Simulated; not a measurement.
Exchange energies: the exact (Fock) value of the Kohn-Sham orbitals and density-functional approximations, in hartree. Species: S6+ [Ne]; Rg [Rn] 5f14 6d10 7s1; Rn71+ [Ne] 3s2 3p3; S+ [Ne] 3s2 3p3; Ca13+ [He] 2s2 2p3. Method: non-relativistic Kohn-Sham, exchange-only PBE, spin-polarised, spherical densities, point nucleus; computed with a radial shooting solver on a logarithmic mesh with Libxc functionals. Every spin shell is full or empty, so the densities are truly spherical. Functionals are evaluated on that one density, not self-consistently.

functional	S6+	Rg	Rn71+	S+	Ca13+
exact	-22.6828	-586.827	-171.791	-24.7405	-23.3471
LDA	-20.755	-567.50	-160.02	-22.770	-21.078
PBEsol	-21.822	-577.47	-166.64	-23.876	-22.346
RPBE	-22.652	-585.29	-171.80	-24.747	-23.329
WC	-22.259	-583.52	-169.64	-24.346	-22.809
AM05	-21.026	-568.33	-161.42	-23.018	-21.459
SOGGA	-21.808	-577.44	-166.57	-23.866	-22.326
B86b	-22.652	-586.52	-172.00	-24.762	-23.281
G96	-22.685	-589.49	-172.40	-24.759	-23.321
EV93	-22.965	-583.23	-173.05	-25.049	-23.814
MS2	-22.687	-582.69	-171.51	-24.767	-23.351

Timing: 5 timed runs behind this took 0.08 to 0.33 s of wall time each (median 0.1 s), on one thread (processor not recorded).
